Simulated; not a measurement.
Ionisation ladder of polonium, from Po12+ to Po15+. Each ion is in the ground configuration listed by NIST, and IE = E(next ion) - E(this ion). All-electron calculation, scalar-relativistic Kohn-Sham, PBE, spin-polarised, spherical densities, finite nucleus; open shells are filled with parallel spins first (spin-orbit coupling, left out, can overturn this in heavy ions); Fermi nuclear charge, rms radius 5.5628 fm. Program: a radial shooting solver on a logarithmic mesh with Libxc functionals.

Po12+: configuration [Xe] 4f14 5d4; E (hartree) -22142.3409; IE, Delta-SCF (eV) 235.38; -e(HOMO) (eV) 224.66; HOMO 5d up; IE, NIST (eV) 235; kind theory; error (eV) +0.4
Po13+: configuration [Xe] 4f14 5d3; E (hartree) -22133.6907; IE, Delta-SCF (eV) 257.30; -e(HOMO) (eV) 246.40; HOMO 5d up; IE, NIST (eV) 257; kind theory; error (eV) +0.3
Po14+: configuration [Xe] 4f14 5d2; E (hartree) -22124.2352; IE, Delta-SCF (eV) 279.57; -e(HOMO) (eV) 268.51; HOMO 5d up; IE, NIST (eV) 281; kind theory; error (eV) -1.4
Po15+: configuration [Xe] 4f14 5d1; E (hartree) -22113.9613; IE, Delta-SCF (eV) 302.13; -e(HOMO) (eV) 290.94; HOMO 5d up; IE, NIST (eV) 304; kind theory; error (eV) -1.9

Reference values: NIST Atomic Spectra Database (exp. = measured, semi-emp. = semi-empirical, theory = theoretical value adopted there). The ionisation energy per charge of the ion left behind rises most, in proportion, at Po13+ ([Xe] 4f14 5d3), from 18.106 to 18.379 eV. Open shells are spherical and high-spin; term and fine-structure splittings are not resolved. Spin-orbit splitting is averaged out at the scalar-relativistic level.

Timing: 5 timed runs behind this needed 0.27 to 3.6 s of wall time each (median 0.29 s), on one thread (processor not recorded).
